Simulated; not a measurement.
```yaml
crystal:
  periodic: [false, false, false]
  atoms:
    - {symbol: B, position_ang: [-1.240350, 1.224832, -0.841288]}
    - {symbol: Si, position_ang: [-0.446936, -0.500172, -0.192687]}
    - {symbol: C, position_ang: [1.359044, -0.298150, 0.353095]}
    - {symbol: N, position_ang: [1.830037, -0.576812, 1.497278]}
    - {symbol: H, position_ang: [-0.582547, 1.963541, -1.513839]}
    - {symbol: H, position_ang: [-2.369096, 1.541623, -0.610661]}
    - {symbol: H, position_ang: [-0.483645, -1.417823, -1.373941]}
    - {symbol: H, position_ang: [-1.162790, -1.149699, 0.941588]}
    - {symbol: H, position_ang: [2.073783, 0.110732, -0.372981]}
    - {symbol: H, position_ang: [1.105602, -0.949373, 2.116435]}
basis:
  gaussian: {orbitals: aug-cc-pVDZ}
magnetization: {spin_polarized: true, initial_magnetization: 0}
hamiltonian: {xc: {name: TPSS}}
```

```sh
$ dft run in.yaml --threads 2 --pin off --events-out ev --progress --plain --max-ram 4352MiB
```

Output, abridged:

```
Error: YAML parse error: error: line 17 column 19: hamiltonian.xc: no functional is named "TPSS"; the names, which are not case-sensitive, are SVWN5, SPW92, PBE, PBE0, PBEsol, revPBE, revPBE0, RPBE, rPW86-PBE, HSE06, wPBEh, LC-wPBE, HISS, HF, BLYP, B3LYP, B3LYP5, BHLYP, CAM-B3LYP, r2SCAN, r2SCANh, r2SCAN0, r2SCAN50, B97, wB97, wB97X, wB97X-V, B97M-V, wB97M-V, B2PLYP, B2GP-PLYP, PBE0-DH, PBE-QIDH
15 |   gaussian: {orbitals: aug-cc-pVDZ}
16 | magnetization: {spin_polarized: true, initial_magnetization: 0}
17 | hamiltonian: {xc: {name: TPSS}}
```

(1) What is wrong with this run?

Answers

(1) The method's name isn't one that the program takes here. The program refused the input.

HSE06 is defined as in plane-wave codes.
